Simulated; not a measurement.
Dispersion coefficients C6 (hartree bohr^6) between ground-configuration atoms and ions, from the Casimir-Polder integral (3/pi) of alpha_A(iw) alpha_B(iw). All-electron calculation, scalar-relativistic Kohn-Sham, LDA (Slater exchange, VWN5 correlation), spin-polarised, spherical densities, finite nucleus; open shells are filled with parallel spins first (spin-orbit coupling, left out, can overturn this in heavy ions); Fermi nuclear charge, rms radius of each element as measured or else 0.836 A^(1/3) + 0.57 fm. Program: a radial shooting solver on a logarithmic mesh with Libxc functionals. Response by self-consistent Sternheimer equations with the Hartree and adiabatic LDA kernel, the relativistic mass of each level held fixed and spin-orbit coupling left out. For heavy and open-shell atoms this level of theory can miss by tens of per cent.

\begin{tabular}{lrrrrrr}
C6 & Cf+ & Bk & Se+ & Sr & Es+ & Xe2+ \\ \hline
Cf+ & 437.9 &  &  &  &  &  \\
Bk & 870.4 & 1816 &  &  &  &  \\
Se+ & 186.6 & 347.1 & 87.52 &  &  &  \\
Sr & 1018 & 2205 & 383.5 & 2755 &  &  \\
Es+ & 424.3 & 841.5 & 181.2 & 983.0 & 411.1 &  \\
Xe2+ & 184.6 & 334.2 & 88.59 & 362.0 & 179.4 & 91.19 \\
\end{tabular}

Static polarisabilities (bohr^3): Cf+ ([Rn] 5f10 7s1) 49.05, Bk ([Rn] 5f9 7s2) 123.8, Se+ ([Ar] 3d10 4s2 4p3) 14.20, Sr ([Kr] 5s2) 178.3, Es+ ([Rn] 5f11 7s1) 47.01, Xe2+ ([Kr] 4d10 5s2 5p4) 12.70. The combination rule 2 Ca Cb / ((alpha_b/alpha_a) Ca + (alpha_a/alpha_b) Cb) gives 327.2 for Bk-Se+, against 347.1 from the integral.

Run times: 6 timed runs behind this took 1.6 to 9.8 s of wall time each (median 3.4 s), on one thread (processor not recorded).
